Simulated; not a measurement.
Reactions of `C[SiH2]B[SiH3]`.

Isolated molecules relaxed with PBE0-D4/def2-TZVP; ΔE leaves out vibrations. CBS: MP2 limit from def2 TZ/QZ plus the TZ coupled-cluster correction, frozen cores. This one scheme is used for every species, atoms too. DFT in def2-TZVPP. B3LYP here is the variant with VWN-RPA as its local correlation; programs differ in this. Open shells (•) are unrestricted, without spin–orbit coupling. Spin–orbit coupling would lower the free atoms: a little for B, C, Si. Bonds to Br, Ge, Zn are less sure, by a few kJ/mol each and by 10 to 20 or more in all where they break to atoms, as the def2 sets lack core-valence functions. Scalar relativity is left out up to krypton. One conformer a species, not always the lowest.

```
                                                                      reaction  ωB97X-V (kcal/mol)  B3LYP-D4 (kcal/mol)  HF/CBS(def2) (kcal/mol)
                              `C[SiH2]B[SiH3]` + HCl → `[SiH3]BCl` + `C[SiH3]`               -26.7                -26.8                    -29.5
                              `C[SiH2]B[SiH3]` + HCl → `[SiH3]B[SiH2]Cl` + CH₄               -24.8                -25.2                    -27.8
                                      `C[SiH2]B[SiH3]` → `CB[SiH3]` + `[SiH2]`                53.5                 49.9                     45.0
                                     `C[SiH2]B[SiH3]` → B• + C• + 9 H• + 2 Si•              1008.1               1003.8                    779.6
`C[SiH2]B[SiH3]` + `[OH][GeH2][SiH3]` → `[OH][GeH]([SiH3])[SiH3]` + `B[SiH2]C`                -5.9                 -6.4                     -6.6
                                 `C[SiH2]B[SiH3]` + H₂ → `[SiH3]B[SiH3]` + CH₄                -7.2                 -7.3                    -12.4
          `C[SiH2]B[SiH3]` + `C[O][Zn][OH]` → `C[O][Zn][O]C` + `[SiH3]B[SiH3]`                23.9                 23.7                     20.8
                                  `C[SiH2]B[SiH3]` + HBr → `C[SiH2]BBr` + SiH₄               -25.2                -25.3                    -27.0
                               `C[SiH2]B[SiH3]` + H–F → `F[SiH2]B[SiH3]` + CH₄               -33.2                -33.8                    -39.1
```

Task: Give the CCSD(T)/CBS values in the same order. (An estimate is asked.)

Result: the program gave: -26.4, -24.7, 51.4, 999.9, -6.4, -6.6, 26.0, -26.3, -31.9 kcal/mol.

Largest T1 diagnostic: 0.017, for `C[O][Zn][OH]`.

Wall times of runs on species here (2 to 13 atoms): PBE0-D4/def2-TZVPP single point (20 runs), 0.05 to 6.5 s each on 2 to 4 threads; B3LYP-D4/def2-TZVPP single point (20 runs), 0.1 to 11 s each on 2 to 4 threads; wB97X-V/def2-TZVPP single point (20 runs), 0.15 to 16 s each on 2 to 4 threads; PBE0-D4/def2-TZVP relaxation (20 runs), 0.15 s to 3.3 min each on 2 to 4 threads; CCSD(T)/def2-TZVPP single point (18 runs), 0.1 s to 6.2 min each on 2 to 4 threads, plus one NVIDIA H100 GPU for one of the runs; PBE0-D4/def2-TZVP vibrational analysis (18 runs), 0.15 s to 5.2 min each on 2 to 4 threads. They ran on various AMD EPYC, Arm Neoverse and Intel Xeon processors (where recorded). Some hosts and some GPUs were shared with other jobs. The program was a development build.
